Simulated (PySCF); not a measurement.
## NMR parameters of W(NEt)Me4

W(NEt)Me4, C6H17NW, point group C1.

Bonds: W1-N2, W1-C10, W1-C14, W1-C18, W1-C22, N2-C3, C3-C4. C3 carries H5, H6; C4 carries H7, H8, H9; C10 carries H11, H12, H13; C14 carries H15, H16, H17; C18 carries H19, H20, H21; C22 carries H23, H24, H25.

GIAO calculations in PySCF on the PBE0-D3(BJ)/def2-SVP structure: isolated species, scalar relativity only through the core potential, equivalent atoms averaged; basis pcSseg-1 (def2-TZVP on W).

Q: Give the isotropic shieldings (ppm) with KT2, PBE0.

A: 
```
                                          atoms                          environment    KT2    PBE0
                                             N2              nitrogen bonded to C, W  -96.0  -114.3
                                             C3           carbon bonded to C, N, 2 H  124.2   127.1
                                C10/C14/C18/C22              carbon bonded to W, 3 H  138.5   141.4
                                             C4              carbon bonded to C, 3 H  162.1   163.7
                                          H5/H6  hydrogen on a carbon bonded to C, N  26.72   27.10
                                       H7/H8/H9     hydrogen on a carbon bonded to C  29.65   29.77
H11/H12/H13/H15/H16/H17/H19/H20/H21/H23/H24/H25     hydrogen on a carbon bonded to W  29.94   30.25
                             HOMO–LUMO gap (eV)                                    –   2.38    4.53
```

Q: And the chemical shifts, against references computed in the same way?

A: 
```
                                          atoms  nucleus, reference    KT2   PBE0
                                             N2       $^{15}$N, NH3  360.3  380.0
                                             C3       $^{13}$C, TMS   59.0   57.3
                                C10/C14/C18/C22       $^{13}$C, TMS   44.7   43.0
                                             C4       $^{13}$C, TMS   21.1   20.7
                                          H5/H6        $^{1}$H, TMS   4.45   4.17
                                       H7/H8/H9        $^{1}$H, TMS   1.53   1.50
H11/H12/H13/H15/H16/H17/H19/H20/H21/H23/H24/H25        $^{1}$H, TMS   1.24   1.01
```

Q: Which part of the shielding of N2 depends on the functional?

A: Diamagnetic: KT2 331, PBE0 332 ppm; paramagnetic: KT2 -427, PBE0 -446 ppm. The diamagnetic part, set mainly by inner electrons, hardly moves; the paramagnetic part goes with low-lying magnetically allowed excitations and carries the spread.

W is described by an effective core potential, so it has no shielding of its own here; spin–orbit effects on the atoms bonded to it, which can be large, are absent, and the values of these neighbours are rough. The averaged H atoms aren't alike in the static structure (σ from 29 to 31 ppm); the average presumes fast exchange among these sites. Experimental scales use liquid or dissolved standards, which lie at an offset from isolated NH3 (liquid NH3: subtract about 20 ppm). Unscaled 15N shifts of sp2 nitrogen come out 20 to 40 ppm too high even then.

Wall time of the runs with 25 atoms in the input: PBE0/pcSseg-1 W:def2-TZVP NMR shielding, 89 s; KT2/pcSseg-1 W:def2-TZVP NMR shielding, 94 s. They ran on one thread of Arm Neoverse V1. Each time covers all that its run computed. The hosts were shared with other jobs, which can slow a run.
